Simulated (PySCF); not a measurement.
Vertical excitations of a molecule C2H4F2OSi from TDA-PBE/def2-SVPD in PySCF, as energy in eV (oscillator strength): 6.37 (0.011), 6.54 (0.003), 6.75 (0.003), 7.17 (0.001), 7.59 (0.221), 7.71 (0.044), 7.85 (0.012), 7.86 (0.022), 8.02 (0.148), 8.08 (0.047). Lowest triplet (TDA): 4.32 eV. The structure is a stationary point at B3LYP-D3(BJ)/def2-SVP. Other conformers were not sampled.

### Question
Which molecule gave these data?
A. O=C[Si@@H](F)CF
B. FC1(F)CO[SiH2]1
C. C=CO[SiH](F)F
D. C=C[Si](O)(F)F

### Answer
D, C=C[Si](O)(F)F
